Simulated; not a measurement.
Program: an electronic-structure code.

Input:

```yaml
crystal:
  lattice:
    - [-2.29, -3.966396, 0.0]
    - [3.435, -1.983198, 0.0]
    - [0.0, 0.0, 7.17686]
  atoms:
    - { symbol: Be, position: [0.73563643, 0.50823331, -0.00090798] }
    - { symbol: Be, position: [0.49569794, 0.3350648, 0.24516975] }
    - { symbol: Be, position: [0.73566836, 0.50793256, 0.48565248] }
    - { symbol: Be, position: [0.52493382, 0.30992552, 0.75398486] }
    - { symbol: Be, position: [0.48450307, 0.00852655, -0.00058669] }
    - { symbol: Be, position: [0.23574673, 0.85958084, 0.24701153] }
    - { symbol: Be, position: [0.48869039, 0.0107723, 0.48869538] }
    - { symbol: Be, position: [0.23559936, 0.90960238, 0.75906226] }
    - { symbol: Be, position: [0.23559835, 0.50548651, 0.02274336] }
    - { symbol: Be, position: [-0.02426336, 0.33495763, 0.24527759] }
    - { symbol: Be, position: [0.23571626, 0.50641052, 0.46119774] }
    - { symbol: Be, position: [-0.05373491, 0.30999483, 0.75403066] }
    - { symbol: Be, position: [-0.01321764, 0.00866444, -0.00054397] }
    - { symbol: Be, position: [0.73571397, 0.83383205, 0.241432] }
    - { symbol: Be, position: [-0.01736462, 0.01072121, 0.48874345] }
    - { symbol: Be, position: [0.73555976, 0.83032441, 0.74438523] }
    - { symbol: F, position: [0.23557398, 0.52551184, 0.69775934] }
basis:
  ecutwfc: 420.0
kpoints:
  mp_grid: { grid: [4, 4, 3] }
hamiltonian:
  xc: pbe
scf:
  occupations: { method: gaussian, width: 0.1 }
  lower_state_search: "off"
  max_iter: 58
neb:
  images: 6
  f_tol: 0.05
  max_iterations: 8
  order_check: false
  climbing: immediate
  final_atoms:
    - { symbol: Be, position: [0.74428511, 0.50391308, -0.00303682] }
    - { symbol: Be, position: [0.52597109, 0.32565444, 0.24832012] }
    - { symbol: Be, position: [0.71145027, 0.50354386, 0.51785287] }
    - { symbol: Be, position: [0.49712202, 0.33219556, 0.76076509] }
    - { symbol: Be, position: [0.49724096, 0.00257967, -0.00959753] }
    - { symbol: Be, position: [0.25547732, 0.93007952, 0.22586476] }
    - { symbol: Be, position: [0.52581116, 0.00813963, 0.50282258] }
    - { symbol: Be, position: [0.24893097, 0.83598106, 0.74850927] }
    - { symbol: Be, position: [0.24903377, 0.49881021, 0.00266869] }
    - { symbol: Be, position: [-0.03041026, 0.3247241, 0.23897961] }
    - { symbol: Be, position: [0.25552351, 0.40363966, 0.52519911] }
    - { symbol: Be, position: [-0.01293732, 0.33500423, 0.75595565] }
    - { symbol: Be, position: [-0.01298022, -0.00037119, -0.00484539] }
    - { symbol: Be, position: [0.71142162, 0.83039716, 0.23329782] }
    - { symbol: Be, position: [-0.0306053, 0.00969869, 0.51204128] }
    - { symbol: Be, position: [0.74417953, 0.83072736, 0.75417974] }
```

Run as:

```bash
$ dft run input.yaml --threads 1 --pin off --max-ram 3072MiB --backend cpu --events-out ev --progress --plain --runs-dir out
```

**Question.** What does the program answer?

**Answer.** The program refused the input.

```
Error: invalid value for `neb.final_atoms`: lists 16 atoms but crystal.atoms has 17 — the final endpoint must contain the same atoms in the same order
```

The PBE path search behind this (17 atoms in its input) lasted 0.03 s of wall time on one thread of Arm Neoverse V1. The host was shared with other jobs. The program was a development build.
